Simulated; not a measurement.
`[OH][AlH][SiH2]P` + `NCS` → `NCSP` + `[OH][AlH][SiH3]`  (cleavage of the P–Si bond)

Program: an electronic-structure code. Geometries: PBE0-D4/def2-TZVP. ΔE: electronic, gas phase. CBS: MP2 limit from def2 TZ/QZ plus the TZ coupled-cluster correction, frozen cores. DFT in def2-TZVPP. One conformer a species, not always the lowest.

```csv
level,ΔE (kcal/mol)
PBE0-D4,-0.7
CAM-B3LYP-D4,-1.5
HF/def2-SVP,0.0
CCSD(T)/def2-SVP,0.4
```

Q: What does CCSD(T)/CBS give? (Best estimate.)

A: The calculation gave: -0.5 kcal/mol. The listed levels differ from it by -0.2, -1.0, 0.5, 0.9 kcal/mol.

Largest T1 diagnostic among the species: 0.014.

From BLYP to BHLYP (50 % exact exchange), in def2-TZVPP and without D4, ΔE moves by +0.7 kcal/mol. At CCSD(T), def2-SVP lies +1.0 kcal/mol from the extrapolated value and def2-TZVPP +0.4 kcal/mol. Leaving LDA and LC-ωPBE aside and taking each functional with its dispersion term where it has one, the values, not all of them listed here, spread over 1.9 kcal/mol, from BLYP-D4 to PBE-QIDH.

CCSD(T)/CBS has its own doubt, a few kJ/mol and more with outer-core shells, so smaller differences from it don't rank the levels.

Wall times of runs on species here (8 to 10 atoms): BLYP-D4/def2-TZVPP single point (4 runs), 1.4 to 3.4 s each; PBE0-D4/def2-TZVP vibrational analysis (4 runs), 53 s to 3.3 min each. They ran on 2 threads of Arm Neoverse V1 or Arm Neoverse V2. The hosts were shared, so the times are rough. The program was a development build.
